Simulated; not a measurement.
Ideal-gas functions of `BC(=O)N=C` at 800 K and 1 bar, from a frequency run at PBE0-D4/def2-TZVP.

Molar mass 68.87 g/mol, point group C1 (symmetry number 1), electronic degeneracy 1, moments of inertia 26.36, 146.063, 158.04 u Å². Harmonic wavenumbers (cm⁻¹, unscaled): 147, 170, 303, 447, 512, 721, 805, 820, 868, 983, 1070, 1182, 1194, 1280, 1503, 1621, 1845, 2574, 2672, 3088, 3195.

Use S(trans) = R[1.5 ln M + 2.5 ln T − 1.1517]; rotational temperatures θ = 24.2544 K / I; S(rot) = R[ln(√π/σ · √(T³/θAθBθC)) + 1.5]; for each mode x = 1.438777 ν̃/T, S = R[x/(eˣ − 1) − ln(1 − e⁻ˣ)] and H = RT x/(eˣ − 1); 1 cm⁻¹ = 0.0119627 kJ/mol; R = 8.31446 J/(mol·K).

**Question.** By hand: the entropy, in J/(mol·K).

**Answer.** Translation 182.2. Rotation: θ = 0.9201, 0.1661, 0.1535 K, giving 116.2. Vibration, mode by mode: 19.40, 18.20, 13.46, 10.35, 9.29, 6.71, 5.93, 5.80, 5.41, 4.58, 4.05, 3.45, 3.39, 3.00, 2.19, 1.85, 1.34, 0.46, 0.40, 0.21, 0.18, in all 119.7. Electronic 0.0. Sum 418.1 J/(mol·K).

**Question.** By hand: H − E and G − E in kJ/mol, counted from the electronic energy.

**Answer.** Zero-point energy ½ × 27000 × 0.0119627 = 161.5; thermal vibration 50.9; translation, rotation and pV give 4 RT = 26.6. H − E = 239.0 kJ/mol, and G − E = 239.0 − 800 × 418.1/1000 = -95.5 kJ/mol.

Vibration gives 29 % of the entropy, 19.4 J/(mol·K) of it from the mode under 150 cm⁻¹: soft modes count most, and the harmonic formula is weakest for them. The sum counts one conformer and one mirror image; others add a mixing term.

Wall times of runs on this molecule (9 atoms): PBE0-D4/def2-TZVP relaxation, 45 s; PBE0-D4/def2-TZVP vibrational analysis, 1.9 min. They ran on 2 threads of Arm Neoverse V2. The hosts were shared with other jobs. The program was a development build.
